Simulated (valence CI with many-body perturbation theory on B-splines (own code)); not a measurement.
## Energy levels of Hs LXXVII

Computed by valence CI with perturbative core correlation (CI+MBPT): four valence electrons over a frozen Dirac-Fock core [Ar] 3d10, a basis of 11 s, 11 p, 10 d, 8 f, 5 g, 2 h functions for each j, with the one-electron correlation potential Σ1, the two-electron term Σ2, the three-electron term Σ3, Breit, model QED; selected CI, second order for the rest, scaled by the run's own slope (own B-spline code, finite nucleus).

The last digits are not significant, and no measured levels were compared; by estimate large intervals hold to a few tenths of a per cent, small ones and those within an open d or f shell to about a per cent. Among the levels kept, up to 580 cm⁻¹ of a level comes from second order outside the variational space, and about a tenth of that is noise between levels of different J, which matters for small intervals.

Levels 91 to 135 of 170, with energies above the lowest level, (4s^2 4p1/2^2) J=0. "Leading %" is the weight of the configuration and term that name the level; weights of strongly mixed levels are sums over their largest components and can fall short. In the jj column 3d3/2^4 stands for four electrons in 3d with j = 3/2. Lifetimes count E1, E2, E3, M1 and M2 decay at the calculated energies, and are blank where another channel may lead or the interval is too uncertain; long ones can be off by a factor of two.

| No. | Configuration | Term | J | E (Ry) | Leading % | Lifetime | Leading jj |
| --- | --- | --- | --- | --- | --- | --- | --- |
| 91 | 4s 4p 4d2 | 3D° | 1 | 170.44 | 31 | 26.5 fs | 4s 4p1/2 4d3/2^2 (96 %) |
| 92 | 4s 4p 4d2 | 3D° | 2 | 170.81 | 28 | 20.6 fs | 4s 4p1/2 4d3/2^2 (95 %) |
| 93 | 4s2 4p 4f | 1D | 2 | 171.20 | 56 | 937 fs | 4s^2 4p3/2 4f7/2 (96 %) |
| 94 | 4p3 4d | 3F° | 4 | 174.02 | 48 | 106 fs | 4p1/2^2 4p3/2 4d5/2 (92 %) |
| 95 | 4p3 4d | 3D° | 2 | 174.67 | 32 | 90.3 fs | 4p1/2^2 4p3/2 4d5/2 (92 %) |
| 96 | 4p3 4d | 3D° | 3 | 175.76 | 41 | 91.2 fs | 4p1/2^2 4p3/2 4d5/2 (89 %) |
| 97 | 4p3 4d | 3D° | 1 | 176.29 | 28 | 94.0 fs | 4p1/2^2 4p3/2 4d5/2 (90 %) |
| 98 | 4s2 4d2 | 3F | 4 | 177.13 | 71 | 232 fs | 4s^2 4d5/2^2 (94 %) |
| 99 | 4s2 4d2 | 1D | 2 | 177.41 | 47 | 245 fs | 4s^2 4d5/2^2 (97 %) |
| 100 | 4s 4p 4d2 | 5G° | 3 | 177.90 | 26 | 339 fs | 4s 4p1/2 4d3/2 4d5/2 (78 %) |
| 101 | 4s 4p 4d2 | 5G° | 4 | 178.10 | 21 | 621 fs | 4s 4p1/2 4d3/2 4d5/2 (74 %) |
| 102 | 4s 4p 4d2 | 5D° | 2 | 178.18 | 23 | 383 fs | 4s 4p1/2 4d3/2 4d5/2 (86 %) |
| 103 | 4s 4p 4d2 | 5P° | 1 | 178.46 | 35 | 404 fs | 4s 4p1/2 4d3/2 4d5/2 (96 %) |
| 104 | 4s2 4d2 | 1S | 0 | 178.50 | 62 | 243 fs | 4s^2 4d5/2^2 (98 %) |
| 105 | 4s 4p 4d2 | 3H° | 5 | 178.92 | 22 | 2.70 ps | 4s 4p1/2 4d3/2 4d5/2 (70 %) |
| 106 | 4s 4p 4d2 | 3H° | 4 | 179.36 | 26 | 300 fs | 4s 4p1/2 4d3/2 4d5/2 (82 %) |
| 107 | 4s 4p2 4f | 5G° | 2 | 179.49 | 25 | 465 fs | 4s 4p1/2 4p3/2 4f5/2 (77 %) |
| 108 | 4s 4p2 4f | 5G° | 3 | 179.53 | 33 | 296 fs | 4s 4p1/2 4p3/2 4f5/2 (72 %) |
| 109 | 4s 4p2 4f | 5F° | 1 | 179.64 | 70 | 555 fs | 4s 4p1/2 4p3/2 4f5/2 (94 %) |
| 110 | 4s 4p 4d2 | 3G° | 3 | 179.70 | 35 | 245 fs | 4s 4p1/2 4d3/2 4d5/2 (81 %) |
| 111 | 4s 4p2 4f | 5G° | 4 | 180.08 | 25 | 113 fs | 4s 4p1/2 4p3/2 4f5/2 (60 %) |
| 112 | 4s 4p 4d2 | 5G° | 2 | 180.17 | 10 | 316 fs | 4s 4p1/2 4d3/2 4d5/2 (81 %) |
| 113 | 4s 4p2 4f | 3G° | 4 | 180.31 | 32 | 130 fs | 4s 4p1/2 4p3/2 4f5/2 (77 %) |
| 114 | 4s 4p2 4f | 3F° | 3 | 180.37 | 17 | 77.6 fs | 4s 4p1/2 4p3/2 4f5/2 (51 %) |
| 115 | 4s 4p 4d2 | 3D° | 1 | 180.41 | 46 | 312 fs | 4s 4p1/2 4d3/2 4d5/2 (87 %) |
| 116 | 4s 4p 4d2 | 3P° | 0 | 180.62 | 49 | 351 fs | 4s 4p1/2 4d3/2 4d5/2 (97 %) |
| 117 | 4s 4p2 4f | 3F° | 2 | 180.76 | 18 | 74.9 fs | 4s 4p1/2 4p3/2 4f5/2 (54 %) |
| 118 | 4s 4p 4d2 | 3G° | 3 | 181.37 | 12 | 34.5 fs | 4s 4p1/2 4d3/2 4d5/2 (66 %) |
| 119 | 4s 4p2 4f | 3D° | 1 | 181.41 | 29 | 303 fs | 4s 4p1/2 4p3/2 4f5/2 (89 %) |
| 120 | 4s 4p 4d2 | 5S° | 2 | 181.46 | 12 | 45.7 fs | 4s 4p1/2 4d3/2 4d5/2 (65 %) |
| 121 | 4s 4p2 4f | 3F° | 3 | 181.51 | 14 | 55.6 fs | 4s 4p1/2 4p3/2 4f5/2 (52 %) |
| 122 | 4s 4p2 4f | 3H° | 5 | 181.55 | 24 | 336 fs | 4s 4p1/2 4p3/2 4f5/2 (64 %) |
| 123 | 4s 4p2 4f | 3P° | 0 | 181.58 | 63 | 577 fs | 4s 4p1/2 4p3/2 4f5/2 (98 %) |
| 124 | 4s 4p2 4f | 3D° | 2 | 181.88 | 18 | 42.8 fs | 4s 4p1/2 4d3/2 4d5/2 (53 %) |
| 125 | 4s 4p2 4f | 3G° | 3 | 181.89 | 52 | 58.6 fs | 4s 4p1/2 4p3/2 4f5/2 (84 %) |
| 126 | 4s 4p 4d2 | 3F° | 4 | 181.89 | 14 | 52.9 fs | 4s 4p1/2 4d3/2 4d5/2 (42 %) |
| 127 | 4s 4p2 4f | 3F° | 2 | 182.39 | 37 | 43.0 fs | 4s 4p1/2 4p3/2 4f5/2 (92 %) |
| 128 | 4s 4p 4d2 | 1P° | 1 | 182.50 | 14 | 30.9 fs | 4s 4p1/2 4d3/2 4d5/2 (77 %) |
| 129 | 4s 4p2 4f | 3H° | 4 | 182.70 | 29 | 83.9 fs | 4s 4p1/2 4p3/2 4f5/2 (61 %) |
| 130 | 4s 4p2 4f | 3F° | 2 | 182.74 | 31 | 45.6 fs | 4s 4p1/2 4p3/2 4f5/2 (58 %) |
| 131 | 4s 4p2 4f | 5F° | 5 | 182.82 | 48 | 1.06 ps | 4s 4p1/2 4p3/2 4f7/2 (98 %) |
| 132 | 4s 4p2 4f | 3D° | 1 | 183.10 | 48 | 52.0 fs | 4s 4p1/2 4p3/2 4f5/2 (77 %) |
| 133 | 4s 4p2 4f | 3D° | 3 | 183.17 | 36 | 267 fs | 4s 4p1/2 4p3/2 4f7/2 (88 %) |
| 134 | 4s 4p2 4f | 3G° | 4 | 183.31 | 39 | 219 fs | 4s 4p1/2 4p3/2 4f7/2 (72 %) |
| 135 | 4p2 4d2 | 3F | 2 | 183.80 | 40 | 2.03 ps | 4p1/2^2 4d3/2^2 (99 %) |

Where two levels of one J and parity lie close, their mixing, g and order are uncertain.

The calculation behind this took 2.1 min on one thread of Intel Xeon Platinum 8488C (Sapphire Rapids). The host was shared, so the time is rough.
